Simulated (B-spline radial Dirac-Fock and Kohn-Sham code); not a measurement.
## Binding energies of Rf

System: neutral rutherfordium, configuration [Rn] 5f14 6d3 7s1 (an excited configuration); nuclear rms radius 5.9532 fm (A = 267).

Method: Dirac-Fock (average of configuration) total-energy differences with a finite nucleus, the Breit interaction including its frequency dependence, and self-energy and vacuum-polarisation corrections. Computed with a radial B-spline solver. Electron correlation is not included. Energies are counted from the vacuum level. Subshells whose hole state is unreliable or did not converge are left out.

All terms are in eV, carry their sign (relaxation lowers the binding energy) and add up to the binding energy; ⟨r⟩ is the mean radius of the orbital in the initial state.

| subshell | −ε (Koopmans) | relaxation | Breit | QED | binding energy | ⟨r⟩ (bohr) |
| --- | --- | --- | --- | --- | --- | --- |
| K (1s) | 158069.9 | -122.51 | -744.65 | -399.79 | 156803.0 | 0.011 |
| L1 (2s) | 31226.3 | -74.85 | -99.18 | -72.07 | 30980.2 | 0.046 |
| L2 (2p1/2) | 30233.5 | -81.82 | -164.90 | -10.75 | 29976.0 | 0.037 |
| L3 (2p3/2) | 23035.7 | -72.60 | -77.96 | -10.43 | 22874.7 | 0.049 |
| M1 (3s) | 8278.1 | -45.15 | -20.77 | -16.75 | 8195.4 | 0.121 |
| M2 (3p1/2) | 7819.4 | -47.16 | -34.71 | -3.02 | 7734.5 | 0.113 |
| M3 (3p3/2) | 6094.8 | -42.05 | -15.36 | -2.99 | 6034.4 | 0.134 |
| M4 (3d3/2) | 5391.7 | -46.32 | -14.57 | 1.01 | 5331.8 | 0.115 |
| M5 (3d5/2) | 5073.4 | -44.78 | -9.70 | 0.27 | 5019.1 | 0.121 |
| N1 (4s) | 2307.0 | -24.40 | -5.17 | -4.66 | 2272.7 | 0.261 |
| N2 (4p1/2) | 2090.2 | -24.74 | -8.75 | -0.74 | 2056.0 | 0.258 |
| N3 (4p3/2) | 1608.8 | -22.02 | -3.28 | -0.77 | 1582.7 | 0.297 |
| N4 (4d3/2) | 1270.7 | -22.58 | -2.72 | 0.30 | 1245.6 | 0.290 |
| N5 (4d5/2) | 1186.9 | -21.84 | -1.49 | 0.11 | 1163.7 | 0.301 |
| N6 (4f5/2) | 741.9 | -23.21 | -0.38 | 0.31 | 718.6 | 0.282 |
| N7 (4f7/2) | 718.4 | -22.81 | 0.18 | 0.23 | 696.0 | 0.287 |
| O1 (5s) | 564.7 | -12.44 | -1.28 | -1.27 | 549.7 | 0.530 |
| O2 (5p1/2) | 471.2 | -12.10 | -2.13 | -0.17 | 456.8 | 0.544 |
| O3 (5p3/2) | 343.6 | -10.37 | -0.64 | -0.18 | 332.4 | 0.624 |
| O4 (5d3/2) | 205.4 | -9.50 | -0.41 | 0.09 | 195.6 | 0.677 |
| O5 (5d5/2) | 186.2 | -9.01 | -0.13 | 0.04 | 177.1 | 0.704 |
| O6 (5f5/2) | 28.21 | -6.77 | 0.10 | 0.06 | 21.60 | 0.919 |
| O7 (5f7/2) | 24.97 | -6.49 | 0.18 | 0.04 | 18.69 | 0.948 |
| P2 (6p1/2) | 58.28 | -4.01 | -0.35 | -0.03 | 53.90 | 1.270 |
| P3 (6p3/2) | 35.72 | -2.91 | -0.06 | -0.02 | 32.73 | 1.546 |
| P4,5 (6d) | 4.58 | -0.89 | 0.01 | 0.01 | 3.71 | 3.001 |
| Q1 (7s) | 7.56 | -0.51 | -0.02 | -0.02 | 7.01 | 3.486 |

For the deepest level, K (1s), the Breit terms make up -0.475 % of the binding energy, QED -0.255 % and orbital relaxation -0.078 %.

Spin-orbit splittings: 2p 7101.3 eV, 3p 1700.1 eV, 3d 312.7 eV, 4p 473.3 eV, 4d 81.97 eV, 4f 22.65 eV, 5p 124.4 eV, 5d 18.52 eV.
